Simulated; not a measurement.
`O=CO[SiH2][SiH2]O` + `BS` → `BSC=O` + `O[SiH2][SiH2]O`  (substitution at a C–O bond)

Calculated with an electronic-structure code (gas phase, PBE0-D4/def2-TZVP geometries, no zero-point term in ΔE). CCSD(T)/CBS adds triple-zeta CCSD(T) − MP2 to the extrapolated MP2 energy (def2 sets, frozen cores). This one scheme is used for every species. Functionals use def2-TZVPP. B3LYP here is the variant with VWN-RPA as its local correlation; programs differ in this. One conformer a species, not always the lowest.

`O=CO[SiH2][SiH2]O`:

```xyz
12

O     1.700    0.141   -0.859
C     1.868    0.863    0.090
O     0.911    1.343    0.856
Si   -0.733    0.986    0.498
Si   -1.047   -1.290   -0.002
O    -0.492   -1.651   -1.505
H     2.861    1.199    0.419
H    -1.415    1.438    1.736
H    -1.120    1.876   -0.627
H    -0.384   -2.084    1.073
H    -2.502   -1.591    0.019
H     0.353   -1.228   -1.698
```

`BS`:

Z-matrix (Å, degrees):
```
B
S 1 1.765
H 1 1.192 2 115.8
H 1 1.190 2 121.4 3 -180.0
H 2 1.344 1 99.2 3 180.0
```

`BSC=O`:

Cartesian coordinates in Å:
```
B 0.148 -1.089 -0.800
S 1.133 -0.130 0.309
C -0.074 1.103 0.838
O 0.181 1.969 1.609
H 0.667 -2.014 -1.337
H -0.994 -0.792 -0.982
H -1.061 0.953 0.362
```

`O[SiH2][SiH2]O`:

```xyz
10

O    -0.670    0.496   -1.529
Si    0.776    0.443   -0.701
Si    0.013   -0.504    1.315
O    -1.581   -0.840    1.036
H    -0.676    0.836   -2.425
H     1.363    1.808   -0.569
H     1.775   -0.384   -1.438
H     0.158    0.435    2.461
H     0.740   -1.753    1.668
H    -1.899   -0.536    0.181
```

(1) Is it downhill or uphill in electronic energy at CCSD(T)/CBS, and by how much? (An estimate is asked.)

(2) What do these levels give: B3LYP-D4, ωB97X-V, ωB97M-V, B2PLYP, SCS-MP2/def2-TZVPP, MP2/def2-QZVPP? (Best estimate.)

Largest T1 diagnostic among the species: 0.018.

Answers

(1) Computed: Uphill: ΔE = +48.8 kJ/mol.

(2) The program gave: B3LYP-D4 53.2, ωB97X-V 58.4, ωB97M-V 56.1, B2PLYP 50.5, SCS-MP2/def2-TZVPP 50.3, MP2/def2-QZVPP 45.9 kJ/mol.

From PBE to PBE0 (25 % exact exchange), in def2-TZVPP and without D4, ΔE moves by +4.9 kJ/mol. The D4 term adds +3.8 kJ/mol with B3LYP and +2.4 kJ/mol with PBE0; it sums over pairs of atoms, weighted by their polarisabilities, and B3LYP, whose exchange is more repulsive, gets the larger term.

Wall times of runs on species here (5 to 12 atoms): PBE0-D4/def2-TZVPP single point (4 runs), 0.55 to 5 s each on 2 threads, plus one NVIDIA H100 GPU for one of the runs; wB97M-V/def2-TZVPP single point (4 runs), 2.1 to 17 s each on 2 threads, plus one NVIDIA H100 GPU for one of the runs; MP2/def2-QZVPP single point (3 runs), 3.3 to 29 s each on 2 threads, plus one NVIDIA H100 GPU for one of the runs; PBE0-D4/def2-TZVP vibrational analysis (3 runs), 8 s to 3 min each on 2 threads. They ran on AMD EPYC 7R13 or Arm Neoverse V1 (where recorded). Some hosts and some GPUs were shared, so the times are rough. The program was a development build.
